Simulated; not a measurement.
Reaction (ligand exchange at the Si–C bond): `Cl[SiH2]C[SiH2]Cl` + `N[SiH2]F` → `F[SiH2]N[SiH2]Cl` + `C[SiH2]Cl`

Program: an electronic-structure code. Geometries: PBE0-D4/def2-TZVP. ΔE: electronic, gas phase. CCSD(T)/CBS adds triple-zeta CCSD(T) − MP2 to the extrapolated MP2 energy (def2 sets, frozen cores). DFT in def2-TZVPP. One conformer a species, not always the lowest.

```tsv
level	ΔE (kJ/mol)
revPBE	-52.8
r2SCAN	-58.2
r2SCAN0	-58.6
MP2/def2-TZVPP	-59.1
```

Problem. What does CCSD(T)/CBS give? (An estimate is asked.)

Solution. The program gave: -58.6 kJ/mol. The listed levels differ from it by 5.8, 0.4, 0.0, -0.5 kJ/mol.

Largest T1 diagnostic among the species: 0.011.

Leaving LDA and LC-ωPBE aside and taking each functional with its dispersion term where it has one, the values, not all of them listed here, spread over 10.8 kJ/mol, from BHLYP-D4 to PBE-D4. At CCSD(T), def2-SVP lies −3.3 kJ/mol from the extrapolated value and def2-TZVPP −0.4 kJ/mol.

CCSD(T)/CBS has its own doubt, a few kJ/mol and more with outer-core shells, so smaller differences from it don't rank the levels.

Wall times of runs on species here: PBE0-D4/def2-TZVP vibrational analysis (4 runs), 43 s to 1.9 min each. They ran on 2 to 4 threads (processor not recorded), plus one NVIDIA H100 GPU for one of the runs. Some shared GPUs; development build.
